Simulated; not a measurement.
All-electron atom: neutral berkelium in [Rn] 5f9 7s1 6f1 (not the ground configuration).

Method: scalar-relativistic Kohn-Sham, BP86, spin-polarised, spherical densities, finite nucleus; open shells are filled with parallel spins first (spin-orbit coupling, left out, can overturn this in heavy ions); Fermi nuclear charge, rms radius 5.82 fm (estimated from 0.836 A^(1/3) + 0.57 fm); computed with a radial shooting solver on a logarithmic mesh with Libxc functionals.

Energy parts (eV):
| part | energy |
|---|---|
| total | -872153.86 |
| kinetic | 1048845.01 |
| electron-nucleus | -2228614.57 |
| Hartree | 321843.07 |
| exchange-correlation | -14227.37 |

Orbitals (lengths in bohr, moments of r in powers of bohr; <r^-3> diverges for s and p1/2):
\begin{tabular}{lrrrrrr}
orbital & occ. & eigenvalue (eV) & <r^4> & <r^2> & <1/r> & <r^-3> \\ \hline
1s up & 1 & -132075.6 & 1.471e-07 & 0.0002247 & 135.3 & - \\
1s down & 1 & -132075.6 & 1.471e-07 & 0.0002247 & 135.3 & - \\
2s up & 1 & -25213.69 & 0.00001959 & 0.003332 & 31.93 & - \\
2s down & 1 & -25213.67 & 0.00001959 & 0.003332 & 31.93 & - \\
2p up & 3 & -20547.38 & 0.00001886 & 0.003068 & 25.86 & 59710 \\
2p down & 3 & -20547.36 & 0.00001886 & 0.003068 & 25.86 & 59710 \\
3s up & 1 & -6476.835 & 0.0006890 & 0.02136 & 11.71 & - \\
3s down & 1 & -6476.244 & 0.0006889 & 0.02136 & 11.71 & - \\
3p up & 3 & -5197.097 & 0.0008566 & 0.02340 & 10.02 & 14790 \\
3p down & 3 & -5196.474 & 0.0008566 & 0.02340 & 10.02 & 14790 \\
3d up & 5 & -4173.014 & 0.0006666 & 0.01958 & 9.236 & 1561 \\
3d down & 5 & -4172.523 & 0.0006664 & 0.01958 & 9.237 & 1562 \\
4s up & 1 & -1703.235 & 0.01354 & 0.09741 & 5.129 & - \\
4s down & 1 & -1702.854 & 0.01354 & 0.09742 & 5.128 & - \\
4p up & 3 & -1285.922 & 0.01932 & 0.1153 & 4.448 & 3999 \\
4p down & 3 & -1285.605 & 0.01931 & 0.1153 & 4.448 & 3998 \\
4d up & 5 & -896.2736 & 0.02389 & 0.1250 & 4.016 & 389.0 \\
4d down & 5 & -895.9213 & 0.02387 & 0.1250 & 4.016 & 388.9 \\
4f up & 7 & -494.9249 & 0.02529 & 0.1203 & 3.677 & 88.89 \\
4f down & 7 & -494.3622 & 0.02523 & 0.1202 & 3.677 & 88.88 \\
5s up & 1 & -390.1905 & 0.2287 & 0.4046 & 2.352 & - \\
5s down & 1 & -388.3763 & 0.2271 & 0.4032 & 2.357 & - \\
5p up & 3 & -258.0842 & 0.3837 & 0.5192 & 2.011 & 1000 \\
5p down & 3 & -255.7374 & 0.3807 & 0.5172 & 2.017 & 1007 \\
5d up & 5 & -127.2918 & 0.7564 & 0.7087 & 1.682 & 80.84 \\
5d down & 5 & -124.4988 & 0.7531 & 0.7063 & 1.687 & 81.49 \\
6s up & 1 & -60.1961 & 5.591 & 1.967 & 0.9987 & - \\
6s down & 1 & -57.5989 & 5.763 & 1.994 & 0.9905 & - \\
6p up & 3 & -29.4111 & 15.33 & 3.169 & 0.7714 & 151.3 \\
6p down & 3 & -27.4418 & 16.06 & 3.239 & 0.7611 & 145.7 \\
5f up & 7 & -9.5061 & 8.463 & 1.876 & 1.103 & 8.874 \\
7s up & 1 & -8.0626 & 295.8 & 14.15 & 0.3495 & - \\
5f down & 2 & -6.7773 & 10.82 & 2.028 & 1.084 & 8.637 \\
6f up & 1 & -0.5170 & 110800 & 292.6 & 0.06545 & 0.001330 \\
\end{tabular}

The highest occupied level is 6f up at -0.517 eV. The electron density at the nucleus is 1.055e+07 e/bohr^3 (large components only). Spin moment in Bohr magnetons: 7. Summed over all electrons, <r^2> = 362.4 bohr^2, which gives a Langevin (diamagnetic) susceptibility term of -287 x 10^-6 cm^3/mol. The spin density at the nucleus is 247.6 e/bohr^3 (1s 0.8, 2s -2.2, 3s -17.6, 4s 16.9, 5s -64.6, 6s 50.2, 7s 264.2). The density falls to 0.001 e/bohr^3 at r = 4.44 bohr.

Empty levels of this run are not shown, since the potential may be unsettled where no density lies.

Time and hardware: the calculation behind this took 0.66 s (wall time) on one thread (processor not recorded).
